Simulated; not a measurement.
`ClBB[SeH]` + `BC(B)(C)F` → `BBB[SeH]` + `BC(C)(F)Cl`  (redistribution)

Calculated with an electronic-structure code (gas phase, PBE0-D4/def2-TZVP geometries, no zero-point term in ΔE). CBS: MP2 limit from def2 TZ/QZ plus the TZ coupled-cluster correction, frozen cores. DFT in def2-TZVPP. B3LYP here is the variant with VWN-RPA as its local correlation; programs differ in this. For Se outer-core shells are correlated without core-valence functions, which leaves a few kJ/mol of doubt a bond. Scalar relativity is left out up to krypton. Each species was taken in one conformer, which may not be the lowest. Close contacts that the SMILES don't draw, and that count in the energies: Cl···B 2.08 Å in `BC(C)(F)Cl`.

`ClBB[SeH]`:

Z-matrix (Å, degrees):
```
B
B 1 1.665
Cl 1 1.749 2 119.6
H 1 1.196 2 124.7 3 -178.3
Se 2 1.905 1 120.7 3 -88.3
H 2 1.195 1 121.7 3 92.3
H 5 1.470 2 97.7 1 -179.6
```

`BC(B)(C)F`:

Z-matrix (Å, degrees):
```
C
C 1 1.540
B 1 1.913 2 53.0
H 1 1.085 2 113.6 3 108.5
H 1 1.088 2 107.9 3 -124.8
H 1 1.136 2 112.6 3 -11.8
B 2 1.510 1 122.2 3 -102.8
F 2 1.384 1 109.9 3 110.8
H 3 1.190 1 106.9 2 117.1
H 3 1.192 1 112.1 2 -105.6
H 7 1.194 2 120.2 1 -161.4
H 7 1.195 2 118.5 1 23.6
```

`BBB[SeH]`:

Z-matrix (Å, degrees):
```
B
B 1 1.624
H 1 1.199 2 122.9
H 1 1.201 2 120.5 3 179.6
B 2 1.646 1 125.1 3 -87.7
H 2 1.206 1 117.8 3 90.6
Se 5 1.914 2 122.4 1 -87.2
H 5 1.196 2 120.2 1 92.2
H 7 1.470 5 97.5 2 -179.2
```

`BC(C)(F)Cl`:

Z-matrix (Å, degrees):
```
B
Cl 1 2.083
C 1 1.553 2 62.8
H 1 1.193 2 107.1 3 -113.0
H 1 1.191 2 108.2 3 112.9
C 3 1.487 1 127.0 2 -101.2
F 3 1.338 1 119.0 2 100.6
H 6 1.094 3 107.2 1 -90.9
H 6 1.088 3 110.6 1 27.5
H 6 1.091 3 111.5 1 150.5
```

| level | ΔE (kJ/mol) | difference from CCSD(T)/CBS |
| --- | --- | --- |
| PBE-D4 | 98.4 | -15.9 |
| r2SCAN-D4 | 98.7 | -15.6 |
| PBE0-D4 | 108.0 | -6.3 |
| B3LYP-D4 | 100.5 | -13.8 |
| ωB97X-V | 110.2 | -4.1 |
| ωB97M-V | 112.8 | -1.5 |
| B2PLYP | 108.1 | -6.2 |
| PBE | 97.9 | -16.4 |
| r2SCAN | 98.5 | -15.8 |
| PBE0 | 107.6 | -6.7 |
| B3LYP | 99.6 | -14.7 |
| HF/def2-TZVPP | 104.8 | -9.5 |
| MP2/def2-TZVPP | 124.0 | 9.7 |
| SCS-MP2/def2-TZVPP | 118.2 | 3.9 |
| CCSD/def2-TZVPP | 114.9 | 0.6 |
| CCSD(T)/def2-TZVPP | 113.9 | -0.4 |
| HF/def2-QZVPP | 105.0 | -9.3 |
| MP2/def2-QZVPP | 124.3 | 10.0 |
| SCS-MP2/def2-QZVPP | 118.6 | 4.3 |
| HF/CBS(def2) | 105.1 | -9.2 |
| MP2/CBS(def2) | 124.3 | 10.0 |
| CCSD/CBS(def2) | 115.2 | 0.9 |
| CCSD(T)/CBS | 114.3 | 0 |

Largest T1 diagnostic among the species: 0.014.

In def2-TZVPP, CCSD(T) changes the Hartree–Fock value by +9.1 kJ/mol (the triples alone add −1.0 kJ/mol) and MP2 changes it by +19.1 kJ/mol. From PBE to PBE0 (25 % exact exchange), in def2-TZVPP and without D4, ΔE moves by +9.7 kJ/mol.

CCSD(T)/CBS has its own doubt, a few kJ/mol and more with outer-core shells, so smaller differences from it don't rank the levels.

Wall times of runs on species here (7 to 12 atoms): PBE-D4/def2-TZVPP single point (4 runs), 2.2 to 3.5 s each; B3LYP-D4/def2-TZVPP single point (4 runs), 3.7 to 6.5 s each; wB97X-V/def2-TZVPP single point (4 runs), 6.5 to 11 s each; wB97M-V/def2-TZVPP single point (4 runs), 9.5 to 16 s each; PBE0-D4/def2-TZVP relaxation (4 runs), 27 to 40 s each; PBE0-D4/def2-TZVP vibrational analysis (3 runs), 1.7 to 3 min each. They ran on 2 to 4 threads of Arm Neoverse V1 or Arm Neoverse V2 (where recorded). Some hosts were shared, and the program was a development build.
